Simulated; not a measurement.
Input (RI-MP2/def2-QZVPPD):
A basis named .json is the Basis Set Exchange file of that set.

Input:
```yaml
crystal:
  periodic: [false, false, false]
  atoms:
    - {symbol: In, position_ang: [-0.00000000, -0.00000000, -0.62875443]}
    - {symbol: Cl, position_ang: [0.00000000, 0.00000000, 1.81229218]}
basis:
  gaussian:
    orbitals: def2-QZVPPD.json
    fitting: {mean_field: def2-universal-jkfit, correlation: def2-QZVPPD-RIFIT.json}
total_charge: -1
magnetization: {spin_polarized: true, initial_magnetization: 1}
correlation: {method: mp2, electrons: outside_noble_gas}
```

Output:

```
Functional definition: HF
integrals: 0.10 GiB planned
346 factors; integrals over basis functions are off by at most 1.5e0 eV
475 factors; integrals over basis functions are off by at most 7.5e-1 eV
mean field: 0.40 GiB planned
mean field evaluation 1: about -17654.3117 eV, gradient 1.2e1 eV
mean field evaluation 2: about -17655.0726 eV, gradient 8.0e0 eV
mean field evaluation 4: about -17655.3819 eV, gradient 8.9e-1 eV
mean field evaluation 8: about -17655.4354 eV, gradient 3.0e-6 eV
mean field evaluation 16: about -17654.6027 eV, gradient 1.3e-1 eV
mean field evaluation 32: about -17655.3966 eV, gradient 5.7e-1 eV
mean field -17655.43535589 eV, -648.8252820449 hartree, gradient 3.0e-6 eV, S^2 0.769142; 11 other end points of the search recorded, 0 dependent functions left out
14 core orbitals not correlated, not the lowest: weight in the atoms' cores, before any rotation towards them, 0.692 or more for the frozen orbitals, at most 0.327 for the correlated occupied ones
reference -17655.43535589 eV, -648.8252820449 hartree; 6, 5 occupied and 147, 148 virtual orbitals, 475 factors
second order -7.23373742 eV of doubles, -0.00000000 eV of singles
Total energy: -17662.66909330 eV, -649.0911169918 hartree
```

This state (charge -1, doublet) is run at the relaxed geometry of the species with charge 0 and multiplicity 1.
